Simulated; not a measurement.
Cu2+, configuration [Ar] 3d9. Calculated with a radial shooting solver on a logarithmic mesh with Libxc functionals: Dirac Kohn-Sham, PBE, spin-unpolarised, spherical densities, point nucleus; open shells fill j = l - 1/2 first.

Normalised radial functions P(r) = r R(r) (large component), r in bohr:

r          2p3/2    3p1/2    3p3/2
0.006531  0.0284   0.0132   0.0107
0.007423  0.0362   0.0165   0.0137
0.00837   0.0453   0.0203   0.0171
0.009437  0.0566   0.0250   0.0214
0.01064   0.0706   0.0308   0.0267
0.012     0.0880   0.0379   0.0332
0.01353   0.1093   0.0465   0.0412
0.01525   0.1353   0.0570   0.0511
0.0172    0.1671   0.0697   0.0630
0.01954   0.2085   0.0860   0.0786
0.02204   0.2556   0.1045   0.0963
0.02484   0.3119   0.1265   0.1173
0.02801   0.3788   0.1524   0.1423
0.03158   0.4574   0.1826   0.1716
0.03561   0.5491   0.2175   0.2056
0.04015   0.6547   0.2573   0.2444
0.04527   0.7746   0.3018   0.2882
0.05145   0.9181   0.3542   0.3399
0.05801   1.0662   0.4069   0.3924
0.06541   1.2250   0.4618   0.4472
0.07375   1.3909   0.5165   0.5025
0.08315   1.5586   0.5681   0.5551
0.09375   1.7212   0.6127   0.6013
0.1057    1.8700   0.6454   0.6364
0.1192    1.9953   0.6606   0.6547
0.1355    2.0911   0.6505   0.6489
0.1527    2.1349   0.6102   0.6132
0.1722    2.1257   0.5345   0.5427
0.1942    2.0588   0.4201   0.4337
0.2189    1.9337   0.2661   0.2851
0.2468    1.7554   0.0757   0.0993
0.2783    1.5346  -0.1441  -0.1167
0.3138    1.2868  -0.3813  -0.3516
0.3566    1.0135  -0.6361  -0.6060
0.4021    0.7687  -0.8574  -0.8291
0.4533    0.5511  -1.0429  -1.0182
0.5111    0.3710  -1.1758  -1.1566
0.5763    0.2330  -1.2451  -1.2325
0.6498    0.1355  -1.2469  -1.2413
0.7326    0.0723  -1.1855  -1.1868
0.826     0.0351  -1.0725  -1.0795
0.9388    0.0145  -0.9131  -0.9246
1.059     0.0056  -0.7461  -0.7600
1.193     0.0019  -0.5793  -0.5939
1.346     0.0006  -0.4263  -0.4400
1.517     0.0001  -0.2961  -0.3079
1.711     0.0000  -0.1932  -0.2026
1.929     0.0000  -0.1176  -0.1245
2.175     0.0000  -0.0663  -0.0709
2.472     0.0000  -0.0328  -0.0355
2.787     0.0000  -0.0153  -0.0168
3.142     0.0000  -0.0064  -0.0071
3.543     0.0000  -0.0024  -0.0027

2p3/2: eigenvalue -935.58 eV, 0 radial nodes, <r> = 0.207 bohr, 90 % of the charge inside 0.339 bohr. 3p1/2: eigenvalue -99.333 eV, 1 radial node at r = 0.258 bohr, <r> = 0.738 bohr, 90 % of the charge inside 1.14 bohr. 3p3/2: eigenvalue -96.732 eV, 1 radial node at r = 0.261 bohr, <r> = 0.748 bohr, 90 % of the charge inside 1.16 bohr.

Cost: the calculation behind this needed 0.13 s of wall time on one thread (processor not recorded).
